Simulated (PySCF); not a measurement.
Species: C3H13OPSi2.
Cartesian coordinates in Å at the PBE0-D3(BJ)/def2-SVP level; atoms count from 1:
```xyz
20
C3H13OPSi2 angstrom
C     -3.3377   -0.3627   -0.2700
C     -2.0738    0.4827   -0.3132
C     -0.8258   -0.2709    0.1475
Si     0.7391    0.7617    0.1361
P      1.0683    1.5466   -1.9645
O      2.0162   -0.1450    0.7025
Si     3.3548   -1.0103    0.2539
H     -3.5432   -0.7203    0.7517
H     -3.2441   -1.2500   -0.9166
H     -4.2170    0.2065   -0.6089
H     -2.2129    1.3821    0.3123
H     -1.9190    0.8608   -1.3389
H     -0.6562   -1.1612   -0.4851
H     -0.9616   -0.6546    1.1749
H      0.5980    1.9489    1.0313
H      2.4120    1.9607   -1.7119
H      1.4539    0.2676   -2.4764
H      2.9563   -2.2695   -0.4468
H      4.1254   -1.3536    1.4816
H      4.2170   -0.2059   -0.6652
```

The computed photoelectron lines, unassigned: C 1s: 290.04 (area 1), 290.56 (area 1), 290.66 (area 1) eV; O 1s: 537.63 eV; Si 1s: 1846.87 (area 1), 1847.42 (area 1) eV; Si 2p3/2: 106.95 (area 1), 107.50 (area 1) eV; P 1s: 2149.61 eV; P 2p3/2: 136.08 eV.

Theory: delta-SCF UKS SCAN, pcX-2 on the ionised atom, pcseg-1 elsewhere, spin-free X2C in PySCF. The structure is a single PBE0-D3(BJ)/def2-SVP conformer in the gas phase; no vibrational or solvent corrections.

Task: Assign the Si 1s lines to atoms.

Result: 1846.87 eV: Si4 (oxygen-bound silicon); 1847.42 eV: Si7 (oxygen-bound silicon). Lowest listed Si 1s: Si4, bonded to O, C, H and P. Highest, 0.55 eV above it: Si7, bonded to O and 3 H. Summing the Pauling electronegativity differences to the bonded atoms, each weighted by its formal bond order, gives +2.78 for the lowest site and +2.44 for the highest; the largest sum, +2.78, belongs to Si4, 0.55 eV below the top. The smallest sum, +2.44, belongs to Si7, 0.55 eV above the lowest.

Task: Which silicon gives which Si 2p3/2 line?

Result: 106.95 eV: Si4 (oxygen-bound silicon); 107.50 eV: Si7 (oxygen-bound silicon). The listed Si 2p3/2 values span 0.55 eV, from Si4 (bonded to O, C, H and P) to Si7 (bonded to O and 3 H).

Bonded neighbours of each site: C1: C and 3 H; C2: 2 C and 2 H; C3: C, 2 H and Si; Si4: O, C, H and P; P5: 2 H and Si; O6: 2 Si; Si7: O and 3 H.

Task: What is the longest wavelength that can ionise C 1s of C1 vertically?

Result: λ = hc/E = 12398.42 eV Å / 290.56 eV = 42.671 Å.

Spin–orbit coupling isn't in the SCF: each 2p doublet comes from a relaxed spin-free hole plus a matrix of the shell (mean-field spin–orbit coupling and the ground-state 2p splitting), with 2p3/2 averaged over its two sublevels. 2p1/2 minus 2p3/2 (ligand field included): Si 0.63 eV, P 0.89 eV.

Cost: the PySCF run behind this (20 atoms in its input) took 5.1 min of wall time on one thread of AMD EPYC, with a peak memory of 0.73 GiB. The host was shared, so the time is rough.
